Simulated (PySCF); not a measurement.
Species: `C=C(C(F)=C(F)F)S(C)(=O)=O`. The columns A, B, C and D hold Mulliken, IAO, Hirshfeld and ESP-fitted charges (e) of one PBE0/pcSseg-1 density (PySCF), in a shuffled order. Coordinates in Å (GFN2-xTB); the density's dipole moment is (0.62, 0.30, 4.34) D.

| atom | x | y | z | A | B | C | D |
| --- | --- | --- | --- | --- | --- | --- | --- |
| C1 | -0.722 | 1.919 | 0.459 | +0.042 | -0.353 | -0.258 | -0.062 |
| C2 | -0.599 | 0.681 | 0.002 | -0.579 | -0.018 | -0.257 | -0.045 |
| C3 | -1.674 | -0.290 | -0.032 | +0.253 | -0.038 | +0.181 | +0.031 |
| F4 | -2.923 | 0.218 | -0.123 | -0.261 | -0.109 | -0.258 | -0.072 |
| C5 | -1.562 | -1.620 | -0.019 | +0.586 | +0.353 | +0.533 | +0.161 |
| F6 | -0.428 | -2.270 | 0.178 | -0.233 | -0.126 | -0.231 | -0.036 |
| F7 | -2.575 | -2.462 | -0.094 | -0.223 | -0.114 | -0.219 | -0.053 |
| S8 | 0.956 | 0.253 | -0.859 | +1.019 | +1.023 | +1.999 | +0.514 |
| C9 | 2.054 | -0.424 | 0.415 | -0.351 | -0.720 | -0.630 | -0.123 |
| O10 | 0.655 | -0.748 | -1.838 | -0.517 | -0.493 | -0.882 | -0.314 |
| O11 | 1.524 | 1.493 | -1.301 | -0.525 | -0.516 | -0.890 | -0.307 |
| H12 | 0.105 | 2.600 | 0.356 | +0.152 | +0.197 | +0.186 | +0.059 |
| H13 | -1.626 | 2.283 | 0.921 | +0.142 | +0.213 | +0.179 | +0.068 |
| H14 | 2.164 | 0.330 | 1.184 | +0.154 | +0.213 | +0.178 | +0.059 |
| H15 | 3.006 | -0.614 | -0.065 | +0.176 | +0.265 | +0.189 | +0.072 |
| H16 | 1.637 | -1.341 | 0.805 | +0.166 | +0.222 | +0.181 | +0.048 |

Problem. Which column most likely holds the ESP-fitted charges?

Solution. B. Σ q r misses the density's dipole by 0.05 D (B), 1.45 D (D), 1.83 D (C), 1.87 D (A). Charges fitted to the outside potential are the only set here that is tied to the molecule's multipoles.

Problem. And the Hirshfeld charges?

Solution. D. The mean sizes are 0.126 e (D), 0.311 e (B), 0.336 e (A), 0.453 e (C), and Hirshfeld charges are commonly the smallest of these schemes.

As computed, A = Mulliken, B = ESP-fitted, C = IAO, D = Hirshfeld. Hydrogens on carbon: Mulliken +0.14 to +0.18, ESP-fitted +0.20 to +0.26, IAO +0.18 to +0.19, Hirshfeld +0.05 to +0.07 e.

The Hirshfeld scheme weights the molecular density at each point by an atom's share of the summed free-atom densities. The Mulliken scheme gives each basis function's population to the atom it is centred on and halves the overlap population of two atoms between them.

Geometry: GFN2-xTB, one conformer, isolated molecule.

Conformer computed: `[CH2:1]=[C:2]([C:3]([F:4])=[C:5]([F:6])[F:7])[S:8]([CH3:9])(=[O:10])=[O:11]`: C1–C2–C3–F4 27°, C1–C2–S8–C9 93°.

The PBE0/pcSseg-1 NMR shielding run behind this (16 atoms in its input) needed 31 s on one thread (processor not recorded).
